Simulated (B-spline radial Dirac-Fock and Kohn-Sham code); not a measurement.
# Auger decay of the K hole in At⁺

System: astatine as At⁺, configuration [Xe] 4f14 5d10 6s2 6p4.

Input of the calculation (task.json; shells as n, l, electrons):

```json
{"items": [{
  "Z": 85,
  "q": 1,
  "cfg": [[1, 0, 2], [2, 0, 2], [2, 1, 6], [3, 0, 2], [3, 1, 6], [3, 2, 10], [4, 0, 2], [4, 1, 6], [4, 2, 10], [4, 3, 14], [5, 0, 2], [5, 1, 6], [5, 2, 10], [6, 0, 2], [6, 1, 4]],
  "A": 210,
  "rrms": 5.5391,
  "do": ["binding", "quiet", "decay"],
  "holes": ["K", "L1", "L2", "L3", "M1", "M2", "M3", "M4", "M5", "N1", "N2", "N3", "N4", "N5", "N6", "N7"]
}]}
```

Run with: `python xray_run.py task.json out`

The computed values come from a radial atomic solver: independent-particle radiative and Coulomb Auger rates from relativistic LDA hole-state orbitals, with Dirac-Fock energies. Kinetic energies are configuration averages from the vacuum level; the two-hole energies are estimated from single-hole states. The rates lack the Breit term, which in heavy atoms raises K-L1L1 and K-L1L2.

```csv
transition,kinetic energy (eV),width (meV),share (%)
K-L1L1,60454.9,164,9.0
K-L1L2,61172.0,248,13.6
K-L1L3,63768.8,169,9.2
K-L2L3,64422.4,380,20.8
K-L3L3,67014.6,135,7.4
K-L1M1,73792.5,66.4,3.6
K-L1M2,74095.9,56.8,3.1
K-L2M3,75398.4,76.2,4.2
K-L3M2,77374.4,67.6,3.7
K-L3M3,77976.2,54.8,3.0
```

The listed channels hold 78 % of the non-radiative rate. Summed by principal shells, of 1.83 eV in all: KLL 61.2 %, KLM 26.2 %, KLN 6.5 %, KMM 2.7 %, KLO 1.4 %, KMN 1.3 %.
